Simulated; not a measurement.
Input (RPA@PBE/cc-pVQZ):

Input:
```yaml
crystal:
  periodic: [false, false, false]
  atoms:
    - {symbol: C, position_ang: [-0.70583532, -0.33943831, -0.62108635]}
    - {symbol: C, position_ang: [-1.31256885, 1.00222907, -0.84455458]}
    - {symbol: C, position_ang: [-1.56391205, -1.44235629, -0.10568798]}
    - {symbol: C, position_ang: [0.78327126, -0.43214677, -0.45764110]}
    - {symbol: C, position_ang: [1.21904126, 0.03817444, 0.90834876]}
    - {symbol: C, position_ang: [1.92910642, 1.13401479, 1.14449805]}
    - {symbol: H, position_ang: [-1.44425902, 1.55450737, 0.09915756]}
    - {symbol: H, position_ang: [-0.68483800, 1.62736178, -1.48407883]}
    - {symbol: H, position_ang: [-2.30166850, 0.92289885, -1.30256073]}
    - {symbol: H, position_ang: [-2.54093458, -1.45266235, -0.59589390]}
    - {symbol: H, position_ang: [-1.76262143, -1.34169259, 0.97397010]}
    - {symbol: H, position_ang: [-1.09662913, -2.41959310, -0.24911506]}
    - {symbol: H, position_ang: [1.10487247, -1.46952661, -0.60024141]}
    - {symbol: H, position_ang: [1.28530552, 0.17629335, -1.21612667]}
    - {symbol: H, position_ang: [0.87671746, -0.56398314, 1.74582389]}
    - {symbol: H, position_ang: [2.18570081, 1.44071763, 2.15060960]}
    - {symbol: H, position_ang: [2.28373809, 1.76281735, 0.33519465]}
basis:
  gaussian:
    orbitals: cc-pVQZ
hamiltonian:
  xc: pbe
magnetization: {spin_polarized: true, initial_magnetization: 1}
correlation: {method: rpa, electrons: outside_noble_gas}
```

End of the output:

```
integrals: 8.22 GiB planned
3806 factors; integrals over basis functions are off by at most 1.1e-3 eV
0.88 GiB of the device are held for the grids
10.29 GiB of device memory are held for the factors and their scratch space
mean field: 10.92 GiB planned
mean field evaluation 1: about -6371.2224 eV, gradient 6.7e1 eV
mean field evaluation 2: about -6371.2146 eV, gradient 6.8e1 eV
mean field evaluation 4: about -6391.3977 eV, gradient 1.9e1 eV
mean field evaluation 8: about -6393.2446 eV, gradient 3.8e-1 eV
mean field evaluation 16: about -6393.2451 eV, gradient 5.5e-4 eV
mean field -6393.24506722 eV, -234.9474227233 hartree, gradient 8.1e-6 eV, S^2 0.753538; 0 other end points of the search recorded, 0 dependent functions left out
6 core orbitals not correlated
reference -6356.18234664 eV, -233.5853928640 hartree; 18, 17 occupied and 636, 637 virtual orbitals, 3806 factors
Total energy: -6405.40713979 eV, -235.3943706465 hartree
```

It need not be the lowest isomer of its formula.
